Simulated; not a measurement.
Fl I, configuration [Rn] 5f14 6d10 7s2 7p1.75 6f0.25 (fractional occupations, a model configuration). All-electron calculation, Dirac Kohn-Sham, LDA (Slater exchange, Perdew-Wang correlation), spin-unpolarised, spherical densities, finite nucleus; open shells fill j = l - 1/2 first; Fermi nuclear charge, rms radius 6.1 fm (estimated from 0.836 A^(1/3) + 0.57 fm). Program: a radial shooting solver on a logarithmic mesh with Libxc functionals.

Radial electron density D(r) = 4 pi r^2 rho(r):

r (bohr)  D(r) (e/bohr)
0.002146          154.3
0.003176          190.4
0.004738          211.4
0.007011          205.4
0.01038           181.9
0.01548           179.5
0.02291           216.6
0.03418           226.9
0.05058           193.5
0.07546           228.2
0.1117            205.6
0.1653            170.5
0.2465            164.2
0.3649            80.08
0.5443            74.48
0.8056            38.62
1.202             19.01
1.779             8.592
2.632             2.670
3.927            0.4316
5.811           0.03179
8.669         0.0006382
19.14         0.0005726
28.33          0.005358
41.92           0.01058
62.54         0.0005757

D(r) has 6 maxima, at r = 0.00530, 0.0298, 0.0864, 0.205, 0.471, 38.4 bohr, and minima at 0.0131, 0.0522, 0.149, 0.402 bohr, inside which lie 2.29, 10.47, 30.23, 63.75 electrons.

The calculation behind this took 0.4 s of wall time on one thread (processor not recorded).
